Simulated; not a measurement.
Values are calculated unless marked as measured or tabulated.
Correlation energies from several functionals, in hartree. Species: Ge4+ [Ar] 3d10; I2+ [Kr] 4d10 5s2 5p3; No [Rn] 5f14 7s2; P4+ [Ne] 3s1; Si3+ [Ne] 3s1. Level of theory: non-relativistic Kohn-Sham, PBE, spin-polarised, spherical densities, point nucleus (a radial shooting solver on a logarithmic mesh with Libxc functionals). Every spin shell is full or empty, so the densities are truly spherical. Functionals are evaluated on that one density, not self-consistently.

| functional | Ge4+ | I2+ | No | P4+ | Si3+ |
|---|---|---|---|---|---|
| PW92 | -2.6717 | -4.9535 | -10.973 | -0.93642 | -0.90830 |
| VWN5 | -2.6845 | -4.9755 | -11.016 | -0.94122 | -0.91298 |
| PZ | -2.6679 | -4.9502 | -10.987 | -0.93355 | -0.90526 |
| Chachiyo | -2.6340 | -4.8885 | -10.863 | -0.92096 | -0.89267 |
| PBE | -1.4087 | -2.7623 | -6.6148 | -0.40708 | -0.40038 |
| PBEsol | -1.6082 | -3.1253 | -7.3622 | -0.48277 | -0.47431 |
| LYP | -1.4042 | -2.6051 | -5.6506 | -0.46530 | -0.45522 |
| P86 | -1.5964 | -3.1331 | -7.4052 | -0.46394 | -0.45293 |
| AM05 | -2.4679 | -4.6216 | -10.394 | -0.84554 | -0.81969 |
| TPSS | -1.4116 | -2.7629 | -6.6121 | -0.40857 | -0.40185 |
| revTPSS | -1.4299 | -2.7947 | -6.6612 | -0.41771 | -0.41136 |
| SCAN | -1.4008 | -2.7580 | -6.6891 | -0.40549 | -0.39844 |
| B95 | -1.7066 | -3.3841 | -8.2706 | -0.49680 | -0.48054 |
| Tao-Mo | -1.3462 | -2.6702 | -6.4960 | -0.36944 | -0.36267 |

Cost: 5 timed runs behind this took 0.18 to 0.52 s of wall time each (median 0.24 s), on one thread (processor not recorded).
